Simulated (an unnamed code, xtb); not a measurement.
Breaking the Ge6–H7 bond in CH6BeGe (SMILES [CH3][Be][GeH3]) (multiplicity 1 held, fragments rigid). Energies count from the point at 1.546 Å.
Geometry at that point (charge 0, multiplicity 1):
```xyz
9

Be    -0.1838     1.0492    -0.7546
C     -0.4193     2.3926    -1.7208
H     -1.2268     3.0309    -1.3459
H     -0.6826     2.1178    -2.7481
H      0.4784     3.0178    -1.7796
Ge     0.1264    -0.7213     0.5188
H      0.9812    -1.8178    -0.1578
H      0.8479    -0.3987     1.8478
H     -1.1919    -1.4196     0.9253
```

```
level                                  energy at R = 4.948 Å (kcal/mol)  cost
-------------------------------------  --------------------------------  ----
GFN2-xTB                                                          86.23     -
R-HF/cc-pVDZ                                                     157.91     -
U-HF/cc-pVDZ                                                      62.80     -
R-MP2/cc-pVDZ                                                    109.86     -
U-MP2/cc-pVDZ                                                     76.53     -
R-SCS-MP2/cc-pVDZ                                                100.93     -
U-SCS-MP2/cc-pVDZ                                                 78.93     -
R-CCSD/cc-pVDZ                                                    88.36     -
U-CCSD/cc-pVDZ                                                    79.10     -
R-CCSD(T)/cc-pVDZ                                                 68.37     -
U-CCSD(T)/cc-pVDZ                                                 79.28     -
CASSCF(2,2)/cc-pVDZ                                               73.59     -
SC-NEVPT2 on CASSCF(2,2)/cc-pVDZ                                  76.41    ×1
FIC-NEVPT4(SD) on CASSCF(2,2)/cc-pVDZ                             78.83    ×1
FIC-MRCISD on CASSCF(2,2)/cc-pVDZ                                 78.98     -
FIC-MRCISD+Q on CASSCF(2,2)/cc-pVDZ                               79.58    ×1
```

The rows run from 62.80 (U-HF/cc-pVDZ) to 157.91 kcal/mol (R-HF/cc-pVDZ). In cc-pVDZ the value moves R-HF 157.91, R-MP2 109.86, R-CCSD 88.36, R-CCSD(T) 68.37, a shift of -89.54 from R-HF to R-CCSD(T). At this distance R-CCSD ends too high and R-CCSD(T) falls too low (U-CCSD(T) gives 79.28, FIC-MRCISD+Q 79.58), which is a failure of restricted coupled cluster on a broken bond and not the bond's true energy.

Restricted levels (R-, RO-) in cc, def2 and unpolarised 6-31G sets keep to the state of the molecule at rest. Unrestricted levels (U-) break spin symmetry where that is lower. Active spaces are followed from a long bond inwards. Curves can end on different states.

Frozen-core correlation. Filled d and f shells under p-block atoms count as core.

Doubts at one or more of the structures used: a restricted determinant that unrestricted orbitals would lower (R-HF/cc-pVDZ, R-MP2/cc-pVDZ, R-SCS-MP2/cc-pVDZ, R-CCSD/cc-pVDZ, R-CCSD(T)/cc-pVDZ); a spin-contaminated determinant (U-HF/cc-pVDZ, U-MP2/cc-pVDZ, U-SCS-MP2/cc-pVDZ, U-CCSD/cc-pVDZ, U-CCSD(T)/cc-pVDZ); other coupled-cluster roots lie near (R-CCSD/cc-pVDZ, R-CCSD(T)/cc-pVDZ); T1 above 0.05 (R-CCSD/cc-pVDZ, R-CCSD(T)/cc-pVDZ).

Codes used: unnamed code (Gaussian orbitals); xtb for the GFN methods.  The GFN methods have no spin term and hold the electronic entropy of 300 K.

Costs are rough ratios of core time to FIC-NEVPT4(SD) on CASSCF(2,2)/cc-pVDZ (about 5 s over the structures, on one shared machine); a dash marks a level with no comparable run of its own.

The unnamed code is a quantum-chemistry and plane-wave program.
